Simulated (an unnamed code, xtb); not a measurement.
**Isomers of CHBBrF in order of energy**

3 gas-phase structures of CHBBrF, found in a search over its isomers (lower ones may exist). Each was relaxed with GFN2-xTB:

A. `FC=BBr`, a singlet
B. `F[BH-]=[C+]Br`, a singlet
C. `FB=CBr`, a singlet

Question: Make a reasoned guess at their ranking by r2SCAN-D4/def2-SVP//GFN2-xTB single-point energy.

Answer: Calculated order at r2SCAN-D4/def2-SVP//GFN2-xTB: C (0.0), A (24.0), B (36.3) kcal/mol.

Energies above the lowest of each column, in kcal/mol; the last columns are at r2SCAN-D4/def2-SVP geometries (a dash: not run or not comparable):

```json
{"structure": "C", "GFN2-xTB": "0.0", "HF/STO-3G": "0.0", "r2SCAN-D4/def2-SVP//GFN2-xTB": "0.0", "r2SCAN-D4/def2-SVP": "0.0", "CCSD(T)/def2-TZVPP": "0.0"}
{"structure": "A", "GFN2-xTB": "10.0", "HF/STO-3G": "19.0", "r2SCAN-D4/def2-SVP//GFN2-xTB": "24.0", "r2SCAN-D4/def2-SVP": "23.8", "CCSD(T)/def2-TZVPP": "25.0"}
{"structure": "B", "GFN2-xTB": "29.4", "HF/STO-3G": "36.3", "r2SCAN-D4/def2-SVP//GFN2-xTB": "36.3", "r2SCAN-D4/def2-SVP": "relaxes to C", "CCSD(T)/def2-TZVPP": "–"}
```

Every level run on C puts it lowest or level with the lowest. Frequencies (r2SCAN-D4/def2-SVP) were run for A, C alone.

Programs: unnamed code, xtb 6.7.1.

Wall time of the runs with 5 atoms in the input: unnamed code (13 runs), 0.79 s to 2.3 min each. They ran on one thread of Intel Xeon at 2.5 GHz (Skylake/Cascade Lake). Each time covers all that its run computed. The hosts were shared with other jobs. The unnamed code was a development build.
